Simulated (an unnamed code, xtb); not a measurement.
One start, two levels: C4H4S2 (intended: SMILES Cc1c(S)c1=S), bond C3-S4 stretched by 0.5 A.

```xyz
10

C      0.4859    -1.2652     1.0731
C     -0.2096    -0.2861     0.1981
C     -0.1789     0.6156    -0.8449
S      0.9853     1.7220    -2.4703
C     -1.3671     0.3514    -0.1966
S     -2.9712     0.5994    -0.0295
H      1.5426    -0.9555     1.2088
H     -0.0179    -1.3025     2.0608
H      0.4527    -2.2696     0.6031
H      1.2782     2.7905    -1.6027
```
Charge 0, spin multiplicity 1.

With GFN2-xTB as run in xtb the first stationary point (minimum) lies 188.3 kJ/mol below the start; the intended bonds are there; point group Cs.

### Question
What does PBE0-D3(BJ)/def2-TZVP, restricted (unnamed code) give from the same start?

### Answer
The same connectivity: the first stationary point (minimum) lies 203.6 kJ/mol below the start; the intended bonds are there; point group Cs.
Distances (Å): C1–C2 1.465, C1–H7 1.090, C1–H8 1.093, C1–H9 1.093, C2–C3 1.343, C2–C5 1.402, C3–S4 1.695, C3–C5 1.418, S4–H10 1.346, C5–S6 1.620; angles (°): C2–C1–H7 111.9, C2–C1–H8 109.6, C2–C1–H9 109.6, H7–C1–H8 109.3, H7–C1–H9 109.3, H8–C1–H9 106.9, C1–C2–C3 149.4, C1–C2–C5 148.4, C3–C2–C5 62.2, C2–C3–S4 149.6, C2–C3–C5 61.0, S4–C3–C5 149.4, C3–S4–H10 94.9, C2–C5–C3 56.9 (the first ones only).  Bonds are judged by distance (1.2 times the sum of covalent radii, 1.32 for bridging hydrogen, 1.5 where pieces are held stiffly; atoms across a flat four-ring of two O, N, S or halogen bridges, and doubly bridged s-block atoms, are not joined).
